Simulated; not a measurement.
Reactions of C3H8Si2 (`[SiH3]C=C=C[SiH3]`).

Gas-phase electronic energies from the program, PBE0-D4/def2-TZVP geometries. CCSD(T)/CBS is the MP2 limit (def2-TZVPP, def2-QZVPP) plus CCSD(T) − MP2 in def2-TZVPP, frozen cores. This one scheme is used for every species. Functionals use def2-TZVPP. Elements past krypton have def2 core potentials. For I outer-core shells are correlated without core-valence functions, which leaves a few kJ/mol of doubt a bond. Each species was taken in one conformer, which may not be the lowest.

```tsv
reaction	r2SCAN-D4 (kJ/mol)	B2PLYP (kJ/mol)	ωB97M-V (kJ/mol)	CCSD(T)/CBS(def2) (kJ/mol)
`[SiH3]C=C=C[SiH3]` → `C=C=C([SiH3])[SiH3]`	-3	-2	-3	-4
`[SiH3]C=C=C[SiH3]` → `C=C=C[SiH2][SiH3]`	10	16	17	13
`[SiH3]C=C=C[SiH3]` + `CC[SiH2]F` → `CC([SiH3])[SiH2]F` + `C=C=C[SiH3]`	18	21	14	15
`[SiH3]C=C=C[SiH3]` + `FB(F)I` → `FB(F)[SiH3]` + `[SiH3]C=C=CI`	133	128	134	127
`[SiH3]C=C=C[SiH3]` → `C#C[SiH2][SiH2]C`	-18	-26	-23	-36
`[SiH3]C=C=C[SiH3]` + `N[SiH](Cl)Cl` → `[SiH3]N[SiH](Cl)Cl` + `C=C=C[SiH3]`	-34	-38	-39	-40
`[SiH3]C=C=C[SiH3]` + `O[SiH](O)S` → `O[SiH](O)S[SiH3]` + `C=C=C[SiH3]`	-50	-46	-49	-50
`[SiH3]C=C=C[SiH3]` + `NBS` → `[SiH3]NBS` + `C=C=C[SiH3]`	-23	-28	-27	-29
`[SiH3]C=C=C[SiH3]` + `CC(O)O` → `CC(O)O[SiH3]` + `C=C=C[SiH3]`	-59	-63	-62	-62
`[SiH3]C=C=C[SiH3]` + H₂ → `C=C=C[SiH3]` + SiH₄	-3	-11	-8	-5
```

Largest T1 diagnostic: 0.014, for `FB(F)[SiH3]`.

Wall times of runs on species here (2 to 14 atoms): PBE0-D4/def2-TZVPP single point (20 runs), 0.05 to 7.5 s each on 2 to 4 threads; PBE0-D4/def2-TZVP vibrational analysis (16 runs), 0.15 s to 3.8 min each on 2 to 4 threads, plus one NVIDIA H100 GPU for one of the runs. They ran on various AMD EPYC and Arm Neoverse processors (where recorded). Some hosts and some GPUs were shared, and the program was a development build.
